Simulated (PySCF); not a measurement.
**Two-component Hartree-Fock for At (astatine, neutral)**

Start: [Xe] 4f14 5d10 6s2 6p5; 6p1/2 filled at m_j = +1/2; 6p3/2 filled at m_j = -3/2, -1/2, +1/2, +3/2. Calculated with PySCF 2.14 in x2c-SVPall-2c: generalised Hartree-Fock with the X2C-1e Hamiltonian and a Gaussian nucleus; one run each with spin-orbit coupling (SO) screened by Boettger's factors, then bare. This is a chosen level, not necessarily the ground level.

| spinor shell | electrons | ε, screened SO (eV) | ε, bare SO (eV) | weight of nominal j (bare SO) | rms radius, bare SO (bohr) |
| --- | --- | --- | --- | --- | --- |
| 1s1/2 | 2 | -96230.4 | -96227.6 | 1.000 | 0.0172 |
| 2s1/2 | 2 | -17601.5 | -17600.6 | 1.000 | 0.0695 |
| 2p1/2 | 2 | -16902.9 | -16960.7 | 1.000 | 0.0584 |
| 2p3/2 | 4 | -14297.5 | -14281.2 | 1.000 | 0.0673 |
| 3s1/2 | 2 | -4368.2 | -4367.9 | 1.000 | 0.177 |
| 3p1/2 | 2 | -4052.6 | -4065.5 | 1.000 | 0.169 |
| 3d3/2 | 4 | -2948.2 | -2958.5 | 1.000 | 0.163 |
| 3d5/2 | 6 | -2824.1 | -2817.6 | 1.000 | 0.168 |
| 4s1/2 | 2 | -1069.1 | -1069.0 | 1.000 | 0.386 |
| 4p1/2 | 2 | -929.29 | -932.56 | 1.000 | 0.387 |
| 4p3/2 | 4 | -778.94 | -777.98 | 1.000 | 0.424 |
| 4d3/2 | 4 | -551.63 | -553.94 | 1.000 | 0.431 |
| 4d5/2 | 6 | -523.48 | -522.00 | 1.000 | 0.439 |
| 4f5/2 | 6 | -225.13 | -226.93 | 1.000 | 0.451 |
| 4f7/2 | 8 | -218.71 | -217.33 | 1.000 | 0.455 |
| 5s1/2 | 2 | -211.92 | -211.92 | 1.000 | 0.844 |
| 5p1/2 | 2 | -159.58 | -160.26 | 1.000 | 0.894 |
| 5p3/2 | 4 | -129.30 | -129.12 | 1.000 | 0.980 |
| 5d3/2 | 4 | -51.612 | -51.943 | 1.000 | 1.18 |
| 5d5/2 | 6 | -47.648 | -47.435 | 1.000 | 1.21 |
| 6s1/2 | 2 | -25.315 | -25.320 | 0.999 | 2.15 |
| 6p1/2 | 1 | -13.383 | -13.470 | 1.000 | 2.52 |
| 6p3/2 | 4 | -9.095 | -9.079 | 1.000 | 2.82 |

Task: Where does 3p3/2 lie, and what is the 3p spin-orbit splitting (bare SO)?

Result: At -3453.7 eV, 611.74 eV above 3p1/2.

```
   quantity   screened SO       bare SO
E (hartree)  -22896.26946  -22899.03903
        M_J           1/2           1/2
       ⟨J²⟩         0.755         0.755
       ⟨L²⟩         2.266         2.283
       ⟨S²⟩         1.007         1.024
```

Each row is a mean over spinors that exchange with the open shell spreads, by up to 0.927 eV (6s1/2).

Breit and QED terms are absent; they matter most for the inner s and p1/2 levels.

Densities and radii are taken from the X2C orbitals without a picture-change correction, which distorts them close to the nucleus.
